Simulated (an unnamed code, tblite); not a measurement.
Forces on AlMe2(NH2) (C2H8AlN) at its PBE-D4/def2-SVP geometry. Total charge 0; singlet.

The xTB rows come from tblite. Correlated methods freeze 8 core orbitals.

GFN1-xTB (tblite), largest force 0.60 eV/Å:

```xyz
12
positions Å, forces eV/Å
Al    0.073   -0.113   -0.125   -0.090    0.138    0.153
C     1.217    1.289    0.652    0.347    0.385    0.205
H     2.244    1.298    0.231   -0.382    0.060    0.212
H     1.309    1.165    1.753    0.006    0.063   -0.421
H     0.780    2.299    0.489    0.209   -0.366    0.058
C    -1.816   -0.362    0.374   -0.538   -0.093    0.120
H    -2.295   -1.219   -0.143    0.118    0.351    0.243
H    -2.414    0.545    0.140    0.193   -0.372    0.080
H    -1.923   -0.530    1.468    0.005    0.036   -0.425
N     0.785   -1.216   -1.344    0.242   -0.367   -0.409
H     1.749   -1.177   -1.683   -0.479   -0.151    0.056
H     0.290   -1.979   -1.811    0.369    0.314    0.128
```

GFN2-xTB (tblite), largest force 0.68 eV/Å:

```
Al 0.253 -0.393 -0.433
C 0.301 0.507 0.332
H -0.464 0.031 0.221
H 0.029 0.144 -0.495
H 0.286 -0.409 0.123
C -0.635 0.007 0.237
H 0.184 0.406 0.262
H 0.178 -0.465 0.141
H -0.062 0.063 -0.507
N 0.064 -0.091 -0.106
H -0.451 -0.110 0.080
H 0.317 0.310 0.146
```

B2PLYP/def2-TZVP (unnamed code), largest force 0.64 eV/Å:

```
Al 0.079 -0.123 -0.135
C 0.232 0.331 0.199
H -0.544 -0.005 0.223
H -0.036 0.071 -0.566
H 0.238 -0.513 0.085
C -0.430 -0.028 0.138
H 0.255 0.455 0.275
H 0.296 -0.475 0.121
H 0.042 0.080 -0.566
N 0.181 -0.269 -0.305
H -0.601 -0.007 0.228
H 0.288 0.482 0.303
```

Wall-clock times with 12 atoms in the input: unnamed code, 6.5 s on 4 threads, on Arm Neoverse V2. The hosts were shared, and the unnamed code was a development build.
